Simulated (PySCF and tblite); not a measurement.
Results of a calculation; reference values are marked as such.
System: C₅HBrN₂O₂, numbered as in [N:1]#[C:2][C:3](=[O:4])/[C:5]([Br:6])=[C:7](/[OH:8])[C:9]#[N:10].

For the rotation about the C3–C5 bond (torsion C2–C3–C5–Br6 from 0° to 179°, rising): electronic barrier 8.34 kcal/mol, zero-point change -0.29 kcal/mol, thermal and entropy terms at 250 K a further 0.18 kcal/mol (symmetry numbers apart). The minimum is Cs, the saddle C1. Level: BP86/pcSseg-1 + D3(BJ) on GFN2-xTB stationary points, with GFN2-xTB thermal terms. Rate constants are transition-state-theory values, counting equivalent paths, without tunnelling. Run with tblite and PySCF.

(1) How many equivalent paths lead out of the minimum?

(2) Work out the rate at 250 K.

Spin–orbit effects of heavy atoms on shieldings are missing.

Results:

(1) 2: the symmetry number of the minimum is 1, that of the saddle displaced along its mode 1, and the displaced saddle is chiral while the minimum is not, which doubles the count.

(2) ΔG‡ = 8.23 kcal/mol; k_B T/h = 5.2×10¹² s⁻¹; exp(−ΔG‡/RT) = 6.4×10⁻⁸; times 2 gives k = 6.7×10⁵ s⁻¹. Wigner's tunnelling factor for the 51i cm⁻¹ mode would be 1.00.

Run time: the run behind this (11 atoms in its input) took 2.5 min of wall time on one thread of Arm Neoverse V1, with a peak memory of 0.76 GiB. The host was shared with other jobs.
